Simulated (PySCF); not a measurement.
In(Cl)(OH)2(NH3) (ClH5InNO2), SMILES N.[OH][In]([OH])[Cl] (of its parts, which are bonded in the computed structure), neutral, multiplicity 1. Atoms are numbered in the order given.

```xyz
10

In    -0.1495    -0.1922     0.1305
Cl    -0.0442     2.1865    -0.0674
O      0.9351    -1.0919     1.5775
H      0.5353    -1.0337     2.4551
O     -1.7265    -1.1156    -0.7232
H     -2.4297    -0.4828    -0.9252
N      1.5482    -0.8253    -1.3048
H      2.2096    -1.3254    -0.7049
H      2.0230    -0.0237    -1.7237
H      1.2353    -1.4504    -2.0497
```

Coordinates come from a B3LYP-D3(BJ)/def2-SVP optimisation. The structure was generated by enumeration; whether it is a known compound was not checked. The def2 effective core potentials stand for the cores of In; spin–orbit coupling is left out. Other conformers were not sampled.

Level of theory: TDDFT-PBE0/def2-SVPD run with PySCF 2.14.0.

Vertical excitations. The molecule is in vacuum.

Computed excitation energies, oscillator strengths and character:
| state | energy (eV) | λ (nm) | f | main pairs |
|---|---|---|---|---|
| S1 | 5.22 | 238 | 0.020 | HOMO→LUMO 50 %, HOMO−1→LUMO 36 %, HOMO−2→LUMO 9 % |
| S2 | 5.26 | 236 | 0.049 | HOMO−1→LUMO 55 %, HOMO→LUMO 37 % |
| S3 | 5.61 | 221 | 0.073 | HOMO−2→LUMO 86 % |
| S4 | 5.72 | 217 | 0.041 | HOMO−3→LUMO 95 % |
| S5 | 6.41 | 193 | 0.077 | HOMO−4→LUMO 67 %, HOMO−5→LUMO 16 % |
| S6 | 6.57 | 189 | 0.150 | HOMO−5→LUMO 72 %, HOMO−4→LUMO 16 % |
| S7 | 6.91 | 179 | 0.002 | HOMO→LUMO+1 89 % |
| S8 | 7.10 | 175 | 0.029 | HOMO−1→LUMO+1 58 %, HOMO−2→LUMO+1 30 % |
| S9 | 7.17 | 173 | 0.011 | HOMO−2→LUMO+1 66 %, HOMO−1→LUMO+1 25 % |
| S10 | 7.41 | 167 | 0.040 | HOMO−3→LUMO+1 85 % |
| T1 | 4.74 | 261 | 0 | HOMO→LUMO 81 % |
| T2 | 4.80 | 258 | 0 | HOMO−1→LUMO 82 % |
| T3 | 5.07 | 245 | 0 | HOMO−2→LUMO 85 % |
| T4 | 5.34 | 232 | 0 | HOMO−3→LUMO 86 % |
Triplets are in the Tamm–Dancoff approximation, which puts them higher than full response would, so one can lie above its singlet here.
